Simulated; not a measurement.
At I, 85 electrons, occupied as [Hg] 6p5 (the NIST ground configuration). Method: Dirac Kohn-Sham, PBE, spin-unpolarised, spherical densities, point nucleus; open shells are shared between the two j in proportion to 2j + 1; computed with a radial shooting solver on a logarithmic mesh with Libxc functionals.

Normalised radial functions P(r) = r R(r) (large component), r in bohr:

r	6s1/2	6p1/2
0.001276	0.0496	0.0064
0.001729	0.0600	0.0087
0.002343	0.0712	0.0119
0.003201	0.0827	0.0168
0.004339	0.0919	0.0236
0.00588	0.0962	0.0332
0.007969	0.0914	0.0466
0.01089	0.0714	0.0647
0.01475	0.0323	0.0858
0.02	-0.0262	0.1064
0.02732	-0.0953	0.1177
0.03702	-0.1427	0.1040
0.05018	-0.1285	0.0500
0.068	-0.0246	-0.0446
0.0929	0.1349	-0.1421
0.1259	0.2068	-0.1528
0.1706	0.0651	-0.0193
0.2331	-0.2115	0.1822
0.3159	-0.2687	0.2135
0.4282	0.0584	-0.0307
0.5803	0.4149	-0.3208
0.7928	0.2821	-0.2876
1.074	-0.2963	0.1193
1.456	-0.7722	0.5663
1.989	-0.7936	0.7412
2.696	-0.4982	0.6066
3.654	-0.2008	0.3467
4.952	-0.0497	0.1383
6.765	-0.0064	0.0349
9.169	-0.0004	0.0052

6s1/2: eigenvalue -19.237 eV, 5 radial nodes at r = 0.0176, 0.0715, 0.184, 0.411, 0.931 bohr, <r> = 1.96 bohr, 90 % of the charge inside 2.84 bohr. 6p1/2: eigenvalue -8.853 eV, 4 radial nodes at r = 0.0596, 0.176, 0.416, 0.997 bohr, <r> = 2.38 bohr, 90 % of the charge inside 3.54 bohr.

Timing: the run behind this took 0.25 s on one thread (processor not recorded).
